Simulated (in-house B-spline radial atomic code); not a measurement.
Whole-atom quantities along the 15-electron series, configuration [Ne] 3s2 3p3. Computed with an all-electron radial atomic-structure program (B-spline basis): non-relativistic Hartree-Fock, average of the configuration, point nuclei.

For ions that NIST doesn't list, the configuration is carried over from the isoelectronic series.

This level leaves out relativity, spin-orbit splitting included, which matters for heavy ions.

```json
{"ion": "Sg91+", "Z": "106", "E/Z² (Eh)": "-2.1492", "Σ<r²> (bohr²)": "0.12465", "n(0)/Z³ (bohr⁻³)": "0.72371", "Lamb diamagnetic shielding (ppm)": "8323.61", "repulsion over attraction": "0.028333"}
{"ion": "Bh92+", "Z": "107", "E/Z² (Eh)": "-2.1504", "Σ<r²> (bohr²)": "0.12217", "n(0)/Z³ (bohr⁻³)": "0.72386", "Lamb diamagnetic shielding (ppm)": "8404.47", "repulsion over attraction": "0.028074"}
{"ion": "Hs93+", "Z": "108", "E/Z² (Eh)": "-2.1516", "Σ<r²> (bohr²)": "0.11976", "n(0)/Z³ (bohr⁻³)": "0.724", "Lamb diamagnetic shielding (ppm)": "8485.33", "repulsion over attraction": "0.027819"}
{"ion": "Mt94+", "Z": "109", "E/Z² (Eh)": "-2.1527", "Σ<r²> (bohr²)": "0.11742", "n(0)/Z³ (bohr⁻³)": "0.72414", "Lamb diamagnetic shielding (ppm)": "8566.2", "repulsion over attraction": "0.02757"}
{"ion": "Ds95+", "Z": "110", "E/Z² (Eh)": "-2.1538", "Σ<r²> (bohr²)": "0.11515", "n(0)/Z³ (bohr⁻³)": "0.72428", "Lamb diamagnetic shielding (ppm)": "8647.06", "repulsion over attraction": "0.027324"}
{"ion": "Rg96+", "Z": "111", "E/Z² (Eh)": "-2.1549", "Σ<r²> (bohr²)": "0.11295", "n(0)/Z³ (bohr⁻³)": "0.72441", "Lamb diamagnetic shielding (ppm)": "8727.93", "repulsion over attraction": "0.027083"}
{"ion": "Cn97+", "Z": "112", "E/Z² (Eh)": "?", "Σ<r²> (bohr²)": "?", "n(0)/Z³ (bohr⁻³)": "?", "Lamb diamagnetic shielding (ppm)": "?", "repulsion over attraction": "?"}
{"ion": "Fl99+", "Z": "114", "E/Z² (Eh)": "-2.158", "Σ<r²> (bohr²)": "0.1067", "n(0)/Z³ (bohr⁻³)": "0.72481", "Lamb diamagnetic shielding (ppm)": "8970.52", "repulsion over attraction": "0.026384"}
{"ion": "Mc100+", "Z": "115", "E/Z² (Eh)": "?", "Σ<r²> (bohr²)": "?", "n(0)/Z³ (bohr⁻³)": "?", "Lamb diamagnetic shielding (ppm)": "?", "repulsion over attraction": "?"}
{"ion": "Lv101+", "Z": "116", "E/Z² (Eh)": "-2.1601", "Σ<r²> (bohr²)": "0.10282", "n(0)/Z³ (bohr⁻³)": "0.72506", "Lamb diamagnetic shielding (ppm)": "9132.24", "repulsion over attraction": "0.025938"}
{"ion": "Ts102+", "Z": "117", "E/Z² (Eh)": "?", "Σ<r²> (bohr²)": "?", "n(0)/Z³ (bohr⁻³)": "?", "Lamb diamagnetic shielding (ppm)": "?", "repulsion over attraction": "?"}
{"ion": "Og103+", "Z": "118", "E/Z² (Eh)": "-2.162", "Σ<r²> (bohr²)": "0.099152", "n(0)/Z³ (bohr⁻³)": "0.7253", "Lamb diamagnetic shielding (ppm)": "9293.97", "repulsion over attraction": "0.025507"}
```

Task: Fill in the row of Cn97+.

Result: E/Z² (Eh): -2.156; Σ<r²> (bohr²): 0.11081; n(0)/Z³ (bohr⁻³): 0.72455; Lamb diamagnetic shielding (ppm): 8808.79; repulsion over attraction: 0.026846.

Task: Fill in the row of Mc100+.

Result: E/Z² (Eh): -2.1591; Σ<r²> (bohr²): 0.10474; n(0)/Z³ (bohr⁻³): 0.72493; Lamb diamagnetic shielding (ppm): 9051.38; repulsion over attraction: 0.02616.

Task: Fill in the row of Ts102+.

Result: E/Z² (Eh): -2.161; Σ<r²> (bohr²): 0.10096; n(0)/Z³ (bohr⁻³): 0.72518; Lamb diamagnetic shielding (ppm): 9213.11; repulsion over attraction: 0.025721.

Task: With what power of Z does the column «Σ<r²> (bohr²)» change over this range?

Result: A fit of the logarithm of its size against log Z from Z = 106 to 118 has slope -2.13. Unscreened non-relativistic hydrogenic orbitals would give -2.

Run times: 12 timed runs behind this needed 0.02 to 0.04 s of wall time each (median 0.04 s), on one thread (processor not recorded).
